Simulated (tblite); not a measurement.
Calculated harmonic vibrations of the isolated species, GFN2-xTB (tblite), most abundant isotopes, no scaling. The method is semi-empirical: single wavenumbers can be off by several per cent or more. Modes of hydrogen on silicon and sulfur can be 10 to 20 % off. One conformer each. Open shells enter through the occupations alone, without spin polarisation, and single modes of such species can be off by tens of per cent. Thermal functions are those of the rigid rotor and harmonic oscillator, without mixing of conformers.

**Question.** Order these by their zero-point energy, highest first (kJ/mol).
A. `C#CC#C[SiH3]`
B. `[N](C1CCC1)C=C` [radical]
C. `FC1=C=CCCCCCC1`
D. `[H]/[C]=C/C(=C)CNC` [radical]
E. `CC[CH]S` [radical]

**Answer.** C (518.5), B (377.7), D (370.7), E (231.2), A (133.8).

| SMILES | atoms | mass (u) | symmetry number | modes under 300 cm⁻¹ | ZPE (kJ/mol) | S translation (J/(mol K)) | S rotation | S vibration | S spin | S | Cp |
| --- | --- | --- | --- | --- | --- | --- | --- | --- | --- | --- | --- |
| FC1=C=CCCCCCC1 | 23 | 140.10 | 1 | 6 | 518.5 | 170.5 | 124.1 | 106.1 | 0.0 | 400.7 | 165.9 |
| C=C[N]C1CCC1 | 17 | 96.08 | 1 | 4 | 377.7 | 165.8 | 114.8 | 77.2 | 5.8 | 363.6 | 122.1 |
| [H]/[C]=C/C(=C)CNC | 17 | 96.08 | 1 | 5 | 370.7 | 165.8 | 115.4 | 85.4 | 5.8 | 372.3 | 135.9 |
| CC[CH]S | 11 | 75.03 | 1 | 3 | 231.2 | 162.7 | 106.1 | 49.3 | 5.8 | 323.9 | 91.1 |
| C#CC#C[SiH3] | 9 | 80.01 | 3 | 4 | 133.8 | 163.5 | 96.3 | 66.2 | 0.0 | 326.0 | 109.7 |

Entropies and Cp are for 298.15 K and 1 bar.

Timing: 5 timed runs behind this (GFN2-xTB harmonic vibrations; inputs of 9 to 23 atoms) took 0.16 to 1 s of wall time each (median 0.44 s), on one thread of Arm Neoverse V1. The hosts were shared with other jobs, which can slow a run.
